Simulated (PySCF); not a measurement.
This PySCF input asks for the NMR shieldings of SMILES S([SiH2][C@H](C#C)[CH2][GaH2])[SiH3], C4H11GaSSi2; the geometry comes from GFN2-xTB.

```python
import basis_set_exchange as bse
import numpy as np
from pyscf import gto, dft
from pyscf.prop import nmr

atoms = """
C    -0.235409   -1.813222   -1.568389
C    -0.564094   -1.377711   -0.486670
C    -1.012623   -0.601734    0.641541
C    -1.357394    0.818386    0.101045
Ga   -1.622503    0.400248   -1.881714
Si    0.328084   -0.584856    2.011204
S     2.303440   -0.599177    1.181923
Si    2.434268    1.013480   -0.246112
H     0.171010   -2.378710   -2.361909
H    -1.918465   -1.071513    1.037639
H    -2.202544    1.223783    0.668771
H    -0.518074    1.505449    0.271063
H    -2.946701   -0.261345   -2.395065
H    -0.737192    0.990757   -3.033474
H     0.123042    0.619012    2.812681
H     0.290730   -1.821998    2.775994
H     2.131555    2.253833    0.462459
H     1.495082    0.758104   -1.337346
H     3.827983    0.936463   -0.645937
"""
names = dict.fromkeys(["C", "Ga", "Si", "S", "H"], "pcSseg-1")
basis = {el: gto.basis.parse(bse.get_basis(n, elements=[el], fmt="nwchem")) for el, n in names.items()}
mol = gto.M(atom=atoms, basis=basis, charge=0, verbose=0)
mf = dft.RKS(mol, xc="PBE0")
mf.grids.level = 2
mf.grids.alignment = dft.numint.BLKSIZE   # the property module wants whole blocks of grid points
mf.conv_tol = 1e-9
mf.kernel()

calc = nmr.RKS(mf)   # GIAO
C = mf.mo_coeff
Co = C[:, mf.mo_occ > 0]
resp = mf.gen_response(singlet=True, hermi=2)
def vind(x):   # induced exchange potential for any number of trial vectors
    d = np.einsum("pi,xij,qj->xpq", C, 2 * x.reshape(-1, C.shape[1], Co.shape[1]), Co, optimize=True)
    return np.einsum("xpq,pi,qj->xij", resp(d - d.transpose(0, 2, 1)), C, Co, optimize=True).ravel()
mo1, _ = nmr.rhf.solve_mo1(calc, with_cphf=vind)
sigma = calc.kernel(mo1)
for i, s in enumerate(sigma):   # ppm
    w = np.linalg.eigvalsh((s + s.T) / 2)
    print("%2d %-2s iso %8.1f  s11 %8.1f  s22 %8.1f  s33 %8.1f" % (i, mol.atom_pure_symbol(i), w.mean(), *w))
```

Q: Give the expected output.

A: 
```
 0 C  iso    108.3  s11     32.6  s22     54.2  s33    238.1
 1 C  iso     90.0  s11    -22.3  s22     -1.8  s33    294.1
 2 C  iso    173.0  s11    162.1  s22    173.8  s33    183.1
 3 C  iso    178.4  s11    166.2  s22    175.3  s33    193.8
 4 Ga iso   1381.5  s11   1290.3  s22   1396.6  s33   1457.7
 5 Si iso    369.3  s11    329.5  s22    380.4  s33    397.9
 6 S  iso    822.6  s11    771.0  s22    839.8  s33    856.9
 7 Si iso    405.0  s11    372.0  s22    399.1  s33    443.8
 8 H  iso     29.3  s11     23.9  s22     24.7  s33     39.4
 9 H  iso     29.1  s11     25.8  s22     26.0  s33     35.4
10 H  iso     30.5  s11     26.5  s22     26.8  s33     38.1
11 H  iso     30.6  s11     26.4  s22     30.3  s33     35.0
12 H  iso     26.0  s11     19.9  s22     21.9  s33     36.3
13 H  iso     26.0  s11     20.0  s22     22.5  s33     35.6
14 H  iso     27.0  s11     22.8  s22     25.3  s33     32.7
15 H  iso     26.7  s11     22.0  s22     24.7  s33     33.5
16 H  iso     26.8  s11     23.8  s22     24.2  s33     32.3
17 H  iso     26.2  s11     20.7  s22     26.6  s33     31.2
18 H  iso     27.0  s11     22.7  s22     24.5  s33     33.6
```

These numbers come from an equivalent density-fitted implementation of the same equations, which agrees with the script to about 0.01 ppm for H and up to a few tenths of a ppm for heavy atoms, so last digits may differ.

Relativistic effects, spin–orbit coupling among them, are left out; they matter for Ga and for the light atoms bonded to it.

Size and cost of the density-fitted run: 236 basis functions, 2.2 min wall time on 1 thread of an Arm Neoverse N1, shared host; peak memory 1.1 GiB.
